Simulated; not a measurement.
Pulling on the Cd1–H2 bond in CdH3N (SMILES [NH2][CdH]) (multiplicity 1 held, fragments rigid). Energies count from the point at 1.656 Å.
Geometry at that point (charge 0, multiplicity 1):
```xyz
5

Cd    -0.1932    -0.0408    -0.2275
H     -1.2093    -0.2364    -1.5204
N      1.1617     0.2684     1.2504
H      1.4991    -0.5755     1.6986
H      0.8497     0.8903     1.9872
```

R- and RO- levels are restricted; in cc, def2 and unpolarised 6-31G sets they are followed outwards from rest. Unrestricted levels (U-) break spin symmetry where that is lower. Active spaces are followed from a long bond inwards. Levels need not reach the same state.

Correlated levels freeze the cores.

Codes used: unnamed code (Gaussian basis) for Hartree–Fock, density functionals and correlated methods.  In def2 rows elements past Kr take small-core potentials, without spin–orbit coupling.

Question: One of these levels gives 69.15 kcal/mol for the energy at R = 5.299 Å. Which?
(A) R-SCS-MP2/def2-SVP
(B) U-MP2/def2-SVP
(C) CASSCF(2,2)/def2-SVP
(D) R-CCSD/def2-SVP

Answer: B, U-MP2/def2-SVP. The others give 98.20 (R-SCS-MP2/def2-SVP), 82.17 (R-CCSD/def2-SVP), 64.02 (CASSCF(2,2)/def2-SVP). With the bond stretched this far, R-CCSD, like R-SCS-MP2, ends too high: that is a failure of the method on a closed-shell reference, not the bond's true energy.

Doubts at one or more of the structures used: a spin-contaminated determinant (U-MP2/def2-SVP); a restricted determinant that unrestricted orbitals would lower (R-SCS-MP2/def2-SVP, R-CCSD/def2-SVP); other coupled-cluster roots lie near (R-CCSD/def2-SVP); T1 above 0.05 (R-CCSD/def2-SVP).

The program is a first-principles code.
